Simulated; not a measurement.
Results of a calculation; reference values are marked as such.
Species: Cf LXII. Configuration: [Kr] 4d1. Code: a radial shooting solver on a logarithmic mesh with Libxc functionals. Model: Dirac Kohn-Sham, LB94 model potential, spin-unpolarised, spherical densities, finite nucleus; open shells fill j = l - 1/2 first; Fermi nuclear charge, rms radius 5.84 fm (estimated from 0.836 A^(1/3) + 0.57 fm).

Normalised radial functions P(r) = r R(r) (large component), r in bohr:

```
   r/bohr * 3d3/2, o 5s1/2 (the largest magnitude, 2.93, reaches the edge; | marks zero, & curves that meet)
0.0007472                             * o
0.0008493                             * o
0.0009576                             * o
 0.001088                             *  o
 0.001237                             *  o
 0.001395                             *  o
 0.001585                             *  o
 0.001802                             *  o
 0.002031                             *   o
 0.002309                             *   o
 0.002624                             *   o
 0.002958                             *   o
 0.003362                             *   o
 0.003821                             *   o
 0.004309                             *   o
 0.004897                             *   o
 0.005566                             *   o
 0.006275                             *   o
 0.007132                             *   o
 0.008106                             *  o
  0.00914                             |* o
  0.01039                             |*o
  0.01181                             |&
  0.01331                             o*
  0.01513                            o| *
   0.0172                           o | *
  0.01939                          o  |  *
  0.02204                         o   |   *
  0.02504                        o    |    *
  0.02824                       o     |     *
  0.03209                       o     |       *
  0.03648                       o     |         *
  0.04113                        o    |           *
  0.04674                         o   |              *
  0.05312                            o|                *
   0.0599                             |o                  *
  0.06808                             |   o                  *
  0.07737                             |      o                 *
  0.08724                             |       o                 *
  0.09915                             |        o                 *
   0.1127                             |      o                   *
   0.1271                             |   o                    *
   0.1444                             o                      *
   0.1641                        o    |                  *
   0.1851                    o        |              *
   0.2103                 o           |          *
    0.239                   o         |       *
   0.2695                       o     |    *
   0.3063                             |o *
   0.3482                             |*      o
   0.3925                             |*            o
   0.4461                             *                o
   0.5071                             *                o
   0.5717                             *            o
   0.6498                             *        o
   0.7385                             *    o
   0.8327                             * o
   0.9464                             *o
    1.076                             &
    1.213                             &
    1.378                             &
```

3d3/2: eigenvalue -7961.6 eV, 0 radial nodes, <r> = 0.122 bohr, 90 % of the charge inside 0.188 bohr. 5s1/2 (empty): eigenvalue -2844.7 eV, 4 radial nodes at r = 0.0136, 0.0566, 0.143, 0.303 bohr, <r> = 0.448 bohr, 90 % of the charge inside 0.623 bohr.

Cost: the run behind this took 0.13 s (wall time) on one thread (processor not recorded).
